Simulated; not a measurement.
PBE against PBE0 for Al2(mu-F)2Cl4, multiplicity 1. Each level is taken at its own relaxed geometries (where no basis is named, def2-SVP; DFT functionals carry a dispersion term only where D3 is named).

The structure compared is the lowest at PBE0 among those that both levels reach and that pass the checks made (modes over 15 cm⁻¹, clear bonding, no singlet with degenerate open orbitals and, where defined, T1 under 0.022 for singlets or 0.03 for open shells and <S²> within 0.1 of the pure value). Its geometry at PBE0:

```xyz
8

Al    -0.0584     1.0274    -0.9562
Al     0.0585    -1.0274     0.9562
F     -1.1092     0.2149     0.2986
Cl     0.4743     2.9410    -0.3537
Cl    -0.6716     0.5282    -2.8755
F      1.1093    -0.2147    -0.2985
Cl     0.6716    -0.5286     2.8756
Cl    -0.4743    -2.9409     0.3533
```
Charge 0, spin multiplicity 1.

```tsv
quantity	PBE	PBE0	PBE − PBE0
mean Cl–Al bond (Å)	2.090	2.076	+0.014
mean F–Al bond (Å)	1.846	1.827	+0.018
highest mode (cm⁻¹)	651	672	-22
harmonic zero-point energy (kcal/mol)	8.43	8.75	-0.32
```

The ab initio and DFT runs are restricted. PBE started from a stationary point reached with GFN2-xTB; PBE0 started from a stationary point reached with GFN2-xTB. Only some starts were tried; other isomers or loose complexes may lie lower. Modes are matched by rank, not by symmetry. 

PBE0 is itself an approximate functional, so these are differences between two approximations. Differences are taken before rounding.
Bonds are judged by distance (1.2 times the sum of covalent radii, 1.32 for bridging hydrogen, 1.5 where pieces are held stiffly; atoms across a flat four-ring of two O, N, S or halogen bridges, and doubly bridged s-block atoms, are not joined).
